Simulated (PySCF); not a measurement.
**Telling isomers of C₇H₈ apart by NMR**

- J couplings at B3LYP/pcJ-1 (spin–dipole term left out of most H,H and C,H couplings)
- PBE0/pcSseg-1 with gauge-including orbitals
- PBE0-D3(BJ)/def2-SVP structure
- program: PySCF 2.14.0 with density-fitted response routines
- non-relativistic, a single conformation, in vacuum, equivalent nuclei averaged

Chemical shifts δ = σref − σ; TMS for ¹H (31.27 ppm), ¹³C (184.41 ppm), all at this level. Multiplet labels drop J under 1 Hz and among equivalent protons, and merge close values. Unscaled 3J(H,H) run several per cent high. Shifts are as computed. Against solution values, carbons near 30 ppm lie about +2 ppm off and those near 130 ppm about +5 ppm. Of 1211 compounds with measured shifts, 218 miss one by over three times the rms of a fit or turn the order of signals round; such compounds aren't used in these exercises.

(1) Tabulate the signals of `C#CC(=C)CC=C`, `C1[C@H]2[C@@H]3[C@H]2[C@@H]2[C@H]1[C@H]32` and their relative energies.

(2) What is the quickest way to tell C#CC(=C)CC=C from C1[C@H]2[C@@H]3[C@H]2[C@@H]2[C@H]1[C@H]32?

Answers

(1) 
| SMILES | carbon types | δC | δH | E rel. (kcal/mol) |
| --- | --- | --- | --- | --- |
| C#CC(=C)CC=C | 2×C 2×CH 3×CH2 | 145.1, 137.7, 133.0, 122.3, 88.2, 86.3, 48.1 | 6.41 (ddt, 1H), 5.76 (dq, 1H), 5.72 (q, 1H), 5.32 (dq, 1H), 5.27 (dq, 1H), 3.11 (d, 1H), 2.80 (d of quint, 2H) | 18.6 |
| C1[C@H]2[C@@H]3[C@H]2[C@@H]2[C@H]1[C@H]32 | 6×CH 1×CH2 | 34.8, 24.6, 16.2 | 1.97 (t, 2H), 1.37 (m, 4H), 1.10 (m, 2H) | 0.0 |

Energies are electronic energies at PBE0/pcSseg-1 on these geometries, without zero-point or thermal terms, each for the one conformer computed, which needn't be the lowest.

(2) Count the carbon signals: 7 against 3. The first has an alkene CH at 145.1 ppm, the second a three-membered-ring carbon (CH) at 24.6 ppm. Their most deshielded carbons lie at 145.1 and 34.8 ppm. In the proton spectra the most deshielded non-exchanging signals are 6.41 (ddt, J = 18.1, 11.3, 8.5 Hz, 1H) and 1.97 (t, J = 1.6 Hz, 2H).

Wall time of the runs with 15 atoms in the input: PBE0/pcSseg-1 NMR shielding (2 runs), 15 to 28 s each; B3LYP/pcJ-1 indirect spin-spin coupling (2 runs), 49 to 79 s each. They ran on one thread of Arm Neoverse V1 (where recorded). The times give a sense of scale, and aren't a controlled comparison. Some hosts were shared with other jobs.
